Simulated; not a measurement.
Effect of the nuclear size on the lawrencium ion Lr2+, [Rn] 5f14 7s1. Calculated with a radial shooting solver on a logarithmic mesh with Libxc functionals: Dirac Kohn-Sham, exchange-only LDA, spin-unpolarised, spherical densities, finite nucleus; Fermi nuclear charge, rms radius 5.95 fm. The rms radius is varied about that value; shifts are against it.

| rms radius (fm) | total energy shift (eV) | density at nucleus (e/bohr^3) | 1s1/2 shift (meV) | 2s1/2 shift (meV) | 5p1/2 shift (meV) | 6s1/2 shift (meV) | 6p1/2 shift (meV) | 7s1/2 shift (meV) | 7p1/2 (empty) shift (meV) |
|---|---|---|---|---|---|---|---|---|---|
| 5.0129 | -317 | 1.779e+07 | -118000 | -22500 | -47.1 | -83.7 | -4.83 | -9.28 | 0.663 |
| 5.4351 | -175 | 1.675e+07 | -65300 | -12500 | -26.1 | -46.3 | -2.68 | -5.13 | 0.366 |
| 5.9465 | 0 | 1.567e+07 | 0.000 | 0.000 | 0.000 | 0.000 | 0.000 | 0.000 | 0.000 |
| 6.333 | 135 | 1.495e+07 | 50300 | 9600 | 20.2 | 35.7 | 2.08 | 3.95 | -0.280 |
| 6.5768 | 222 | 1.453e+07 | 82500 | 15700 | 33.2 | 58.4 | 3.42 | 6.48 | -0.458 |

Slopes of the eigenvalues against <r^2> in GHz/fm^2, as finite differences over the two radii next to the reference (eigenvalue slopes, not the field-shift constants of lines): 1s1/2 2650000, 2s1/2 505000, 5p1/2 1060, 6s1/2 1880, 6p1/2 109, 7s1/2 208, 7p1/2 (empty) -14.8.

Run times: 5 timed runs behind this took 0.16 s of wall time each, on one thread (processor not recorded).
